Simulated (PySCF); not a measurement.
F3Ga, triplet, at a GFN2-xTB geometry (such geometries of metal compounds can be far from the true shape) (a higher spin typed on purpose: for a closed-shell molecule this is an excited state).

The PySCF input:
```python
from pyscf import gto, scf, dft

mol = gto.Mole()
mol.atom = '''
    Ga   -0.22935533   -0.05016553    0.16489429
    F    -1.72400498   -1.24032791   -0.08600818
    F     0.69331432    1.52712243   -0.77539039
    F     1.82069235   -0.11400212    0.29342934
'''
mol.basis = '6-31g*'
mol.spin = 2
mol.verbose = 3
mol.build()

mf = dft.UKS(mol)
mf.xc = 'blyp'
mf.grids.atom_grid = (99, 590)
mf.grids.prune = None
mf.kernel()
```

**Question.** What does this run give for the total energy, dipole moment, HOMO energy?

**Answer.** 
- total energy = -2224.0849 Eh
- dipole moment = 0.57 D
- HOMO energy = -5.87 eV

These values belong to the state on which the SCF converged, which isn't shown to be the lowest.
